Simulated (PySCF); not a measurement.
NMR problem set

Theory: shieldings: GIAO PBE0/pcSseg-1, structure optimised with GFN2-xTB, in PySCF (one computed conformer, no solvent, fast rotation and ring inversion assumed for equivalent nuclei, no relativistic terms).

Scale: TMS for 1H (σ = 31.72 ppm), 13C (σ = 186.93 ppm) (reference shieldings calculated alike). Splittings of carbon signals by F and P are missing where no couplings were computed. Where no couplings were computed, multiplicities follow the n + 1 count of equivalent neighbours, and m marks all less simple cases (inequivalent or close neighbours, rings, F or P nearby). Shifts are as computed. Against solution values, carbons near 30 ppm lie about +3 ppm off and those near 130 ppm about +5 ppm. Of 1309 compounds with measured shifts, 239 miss one by over three times the rms of a fit or turn the order of signals round; such compounds aren't used in these exercises.

(1) C4H12NPSi2. 1H NMR (500 MHz, computed): δ 6.79 (m, 1H), 5.88 (m, 1H), 5.83 (m, 1H), 5.48 (m, 2H), 5.47 (m, 1H), 5.46 (m, 1H), 4.70 (s, 3H), 0.92 (m, 2H). 13C{1H} NMR (computed): δ 142.8, 142.0, 130.1, 122.2. Give a structure.

(2) C6H14Si2. 1H NMR (600 MHz, computed): δ 3.99 (m, 1H), 3.97 (m, 1H), 3.84 (m, 1H), 3.76 (m, 1H), 2.17 (m, 1H), 1.51 (m, 1H), 1.45 (m, 1H), 1.32 (s, 3H), 1.27 (m, 1H), 1.26 (d, 3H). 13C{1H} NMR (computed): δ 41.9 (CH), 35.7 (CH2), 32.7 (C), 24.7 (CH), 20.2 (CH3), 13.9 (CH3). What is it?

Results:

(1) `C=C/C=C\N([SiH3])[SiH2]P`. 4 carbon signals for 4 carbons: no two carbons are equivalent. Carbon types of the structure: 3 × CH, 1 × CH2, leaving 7 H on heteroatoms. δC 142.8: alkene CH; the olefinic region. δC 142.0: alkene carbon bearing nitrogen; an sp2 carbon further deshielded by the attached heteroatom. δC 130.1: β carbon of an enol-ether or enamine type C=C. δC 122.2: terminal =CH2 carbon; as expected for a trigonal carbon in a double bond.

This is the structure that produced the data.

(2) `C[C@@H]1[C@@H]2C[C@@]1(C)[SiH2][SiH2]2`. The formula gives 2 degrees of unsaturation (2 rings in the answer). 6 carbon signals for 6 carbons: no two carbons are equivalent. Carbon types of the structure: 1 × C, 2 × CH, 1 × CH2, 2 × CH3, leaving 4 H on heteroatoms. δC 41.9: sp3 CH in a ring; a saturated carbon with 3 carbon neighbours and no heteroatom attached. δC 35.7: sp3 CH2 in a ring; saturated and bonded to C and H only. δC 20.2, 13.9: methyl carbon; aliphatic region, no heteroatom directly attached. δH 1.45: hydrogen on an sp3 CH bonded to Si.

This is the structure that produced the data.

Time and hardware: of two timed runs behind this (PBE0/pcSseg-1 NMR shielding; inputs of 20 to 22 atoms), the shorter took 83 s of wall time and the longer 88 s, on one thread of Arm Neoverse N1. The hosts were shared with other jobs.
